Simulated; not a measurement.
Reactions of C₂H₉ClSi₂, SMILES `CC[SiH]([SiH3])Cl`.

Computed with an electronic-structure code on PBE0-D4/def2-TZVP structures; ΔE is electronic, products minus reactants. CBS: MP2 limit from def2 TZ/QZ plus the TZ coupled-cluster correction, frozen cores. This one scheme is used for every species. DFT in def2-TZVPP. B3LYP here is the variant with VWN-RPA as its local correlation; programs differ in this. For Ga outer-core shells are correlated without core-valence functions, which leaves a few kJ/mol of doubt a bond. Scalar relativity is left out up to krypton. One conformer a species, not always the lowest.

| reaction | HF/CBS(def2) (kJ/mol) | B3LYP-D4 (kJ/mol) | ωB97M-V (kJ/mol) | CCSD(T)/CBS(def2) (kJ/mol) |
| --- | --- | --- | --- | --- |
| `CC[SiH]([SiH3])Cl` + `CNC` → `CN(C)[SiH]([SiH3])Cl` + `CC` | -67 | -71 | -67 | -67 |
| `CC[SiH]([SiH3])Cl` + `CO[Si](O)(F)F` → `O[Si](F)(F)[SiH3]` + `CC[SiH](Cl)OC` | 18 | 9 | 10 | 13 |
| `CC[SiH]([SiH3])Cl` + NH₃ → `N[SiH]([SiH3])Cl` + `CC` | -78 | -64 | -61 | -59 |
| `CC[SiH]([SiH3])Cl` + `[OH][Ga]([F])[SH]` → `O[SiH]([SiH3])Cl` + `C[CH2][Ga]([F])[SH]` | -38 | -38 | -36 | -39 |

Largest T1 diagnostic: 0.014, for `[OH][Ga]([F])[SH]`.

Wall-clock times of runs on species here: PBE0-D4/def2-TZVP vibrational analysis (9 runs), 7.5 s to 9.1 min each. They ran on 2 to 8 threads of various AMD EPYC and Arm Neoverse processors (where recorded), plus one NVIDIA H100 GPU for one of the runs. Some shared hosts and GPUs; development build.
